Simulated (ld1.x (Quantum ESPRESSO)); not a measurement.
## holmium (Ho): PAW pseudisation with PBE, scalar-relativistic reference atom.

* Element: holmium
* Generator: ld1.x (Quantum ESPRESSO) 7.5
* Type: PAW
* Functional: PBE
* Relativity: scalar-relativistic
* Frozen core: [Kr] 4d10 4f10
* Valence charge: 11
* Reference configuration: 5s2 5p6 5d1 6s1.5 6p0 (charge +0.5)
* Partial waves: 5s (bound): rcut 1.60, rcutus 2.15 bohr; 6s (bound): rcut 1.60, rcutus 2.15 bohr; 5p (bound): rcut 2.25, rcutus 2.40 bohr; 6p (bound, empty): rcut 2.25, rcutus 2.40 bohr; 5d (bound): rcut 1.90, rcutus 2.50 bohr; 5d channel at 2.8 Ry: rcut 1.90, rcutus 2.50 bohr
* Local potential: all-electron potential smoothed inside 1.80 bohr (lloc = -2)
* Core correction: Bessel-smoothed model core inside 1.50 bohr
* Augmentation charge: PSQ, radius 1.40 bohr

All-electron outer shells of the reference configuration (PBE, scalar-relativistic, ld1.x):

```json
{"shell": "5s", "level (eV)": "-57.50", "outermost node (bohr)": "0.61", "outermost maximum (bohr)": "1.13"}
{"shell": "5p", "level (eV)": "-32.23", "outermost node (bohr)": "0.66", "outermost maximum (bohr)": "1.28"}
{"shell": "4f", "level (eV)": "-12.45", "outermost node (bohr)": "–", "outermost maximum (bohr)": "0.52"}
{"shell": "6s", "level (eV)": "-6.91", "outermost node (bohr)": "1.51", "outermost maximum (bohr)": "3.14"}
{"shell": "5d", "level (eV)": "-5.06", "outermost node (bohr)": "0.74", "outermost maximum (bohr)": "1.88"}
{"shell": "6p", "level (eV)": "-3.50", "outermost node (bohr)": "1.82", "outermost maximum (bohr)": "4.14"}
```

Question: Does this generation succeed?

Answer: No. ld1.x (Quantum ESPRESSO) 7.5 stopped with "new_paw_hamiltonian: negative rho": the spherical valence density built from the smooth waves and the augmentation charge turned negative at some radius.

The calculation behind this lasted 0.2 s of wall time on one thread (processor not recorded).
